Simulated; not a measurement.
Results of a calculation; reference values are marked as such.
Coherent X-ray form factor from a spherical all-electron density. Code: a radial shooting solver on a logarithmic mesh with Libxc functionals. Model: scalar-relativistic Kohn-Sham, LDA (Slater exchange, Perdew-Wang correlation), spin-polarised, spherical densities, point nucleus.

| sin(theta)/lambda (1/angstrom) | f0 (electrons) |
|---|---|
| 0.05 | 96.197 |
| 0.1 | 93.902 |
| 0.15 | 90.418 |
| 0.2 | 86.153 |
| 0.25 | 81.518 |
| 0.3 | 76.853 |
| 0.4 | 68.258 |
| 0.5 | 61.100 |
| 0.6 | 55.249 |
| 0.8 | 46.259 |
| 1 | 39.615 |
| 1.25 | 33.324 |
| 1.5 | 28.303 |
| 2 | 20.625 |

The species is in the configuration that NIST lists as its ground one. Which atom or ion scatters so?

Answer. The mendelevium ion Md4+, [Rn] 5f11. Extrapolating in s^2 from the first two rows gives f0(0) = 97.0, near the electron count 97; among species with that count, the fall with angle is slower the higher Z, and the table is that of Z = 101; from so few rows the species is fixed only to a neighbour or two.

Cost: the run behind this took 0.37 s on one thread (processor not recorded).
